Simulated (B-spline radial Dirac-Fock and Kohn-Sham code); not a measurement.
Compton profile of Bk⁹²⁺

System: the Bk⁹²⁺ ion, configuration 1s2 2s2 2p1.

The computed values come from a B-spline atomic structure program: the impulse approximation on Dirac-Fock densities. pz is in atomic units of momentum; subshell profiles are per electron, for a selection of subshells; open shells are spread over both j values by their weights.

```
 pz   J total  J 1s1/2   J 2s1/2   J 2p3/2
  0   0.07356  0.00678    0.0236    0.0136
1.2   0.07340  0.00678    0.0235    0.0136
1.4   0.07334  0.00678    0.0235    0.0136
1.6   0.07327  0.00678    0.0235    0.0136
1.8   0.07319  0.00678    0.0234    0.0136
  2   0.07311  0.00677    0.0234    0.0136
2.5   0.07285  0.00677    0.0232    0.0136
  3   0.07254  0.00677    0.0231    0.0136
  4   0.07176  0.00676    0.0227    0.0136
  5   0.07078  0.00674    0.0222    0.0136
  7   0.06825  0.00670    0.0210    0.0135
 10   0.06329  0.00663    0.0187    0.0134
 15   0.05317  0.00644    0.0141    0.0128
 20   0.04268  0.00619   0.00960    0.0115
 30   0.02617  0.00556   0.00352   0.00804
 40   0.01701  0.00482   0.00119   0.00474
 60  0.009561  0.00338  0.000598   0.00133
100  0.003913  0.00147  0.000393  0.000118
```

J(0) = 0.07356. The 2s1/2 subshell gives the largest part, 64 %.

Mean momentum ⟨p⟩ by subshell (a.u.): 1s1/2 124, 2s1/2 45.7, 2p1/2 58.6, 2p3/2 46.0.
